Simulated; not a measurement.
Co I, configuration [Ar] 3d8 4s1 (not the ground configuration).

Calculated with a radial shooting solver on a logarithmic mesh with Libxc functionals: scalar-relativistic Kohn-Sham, PBEsol, spin-unpolarised, spherical densities, point nucleus.

Energy parts (eV):
| part | energy |
|---|---|
| total | -37876.797 |
| kinetic | 38360.908 |
| electron-nucleus | -90890.079 |
| Hartree | 16237.553 |
| exchange-correlation | -1585.179 |

Orbitals (lengths in bohr, moments of r in powers of bohr):
\begin{tabular}{lrrr}
orbital & occ. & eigenvalue (eV) & <r^2> \\ \hline
1s & 2 & -7580.826 & 0.004252 \\
2s & 2 & -892.7623 & 0.07716 \\
2p & 6 & -764.1987 & 0.06222 \\
3s & 2 & -97.3366 & 0.6994 \\
3p & 6 & -60.8439 & 0.8017 \\
4s & 1 & -4.3785 & 11.21 \\
3d & 8 & -4.2577 & 2.017 \\
\end{tabular}

The highest occupied level is 3d at -4.258 eV. The density falls to 0.001 e/bohr^3 at r = 4.23 bohr. Summed over all electrons, <r^2> = 34.10 bohr^2, which gives a Langevin (diamagnetic) susceptibility term of -27 x 10^-6 cm^3/mol.

The calculation behind this took 0.09 s on one thread (processor not recorded).
